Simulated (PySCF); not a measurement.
## Ionisation energy along the 13-electron series

Calculated with PySCF 2.14 and a two-component X2C-1e Hamiltonian (Gaussian nucleus, no Breit or QED terms), each ion in its own even-tempered basis scaled to its charge; GMP2 freezes 1s2 and drops the highest virtual spinors. Values in eV. NIST values: (m) measured, (s) semi-empirical, (t) theoretical.

```json
{"ion": "Th⁷⁷⁺", "configuration": "[Ne] 3s2 3p1", "GHF (spin-free)": "10288.7", "GMP2 (spin-free)": "10289.5", "GHF (screened spin-orbit)": "10986.6", "GMP2 (screened spin-orbit)": "10986.4", "NIST": "10970 ± 120 (t)"}
{"ion": "Pa⁷⁸⁺", "configuration": "[Ne] 3s2 3p1", "GHF (spin-free)": "10560.8", "GMP2 (spin-free)": "10561.6", "GHF (screened spin-orbit)": "11299.9", "GMP2 (screened spin-orbit)": "11299.8", "NIST": "11290 ± 120 (t)"}
{"ion": "U⁷⁹⁺", "configuration": "[Ne] 3s2 3p1", "GHF (spin-free)": "10837.1", "GMP2 (spin-free)": "10837.8", "GHF (screened spin-orbit)": "11619.6", "GMP2 (screened spin-orbit)": "11619.3", "NIST": "11600 ± 140 (t)"}
```

Between Z = 90 and Z = 92 the GMP2 (screened spin-orbit) value grows as Z to the power 2.55.
